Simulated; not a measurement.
The structure below was handed to an optimiser as a first guess. TiF4, start shape: seesaw.

```xyz
5

Ti    -0.2267    -0.3927     0.0000
F     -0.2267    -0.3927     2.2675
F     -0.2267    -0.3927    -2.2675
F      2.0407    -0.3927     0.0000
F     -1.3605     1.5709     0.0000
```
Charge 0, spin multiplicity 1.

Method: PBE0/def2-TZVP, restricted as run.

After 9 energy evaluations the energy has fallen by 228.7 kcal/mol and the intended bonds are there, in a shape that is tetrahedral. The end point (Td): minimum.

Final geometry:
```xyz
5

Ti     0.0000     0.0000     0.0000
F     -0.5022    -0.8699     1.4205
F     -0.5022    -0.8699    -1.4205
F      1.7324     0.1597     0.0000
F     -0.7280     1.5801     0.0000
```

Bonds are judged by distance (1.2 times the sum of covalent radii, 1.32 for bridging hydrogen, 1.5 where pieces are held stiffly; atoms across a flat four-ring of two O, N, S or halogen bridges, and doubly bridged s-block atoms, are not joined).
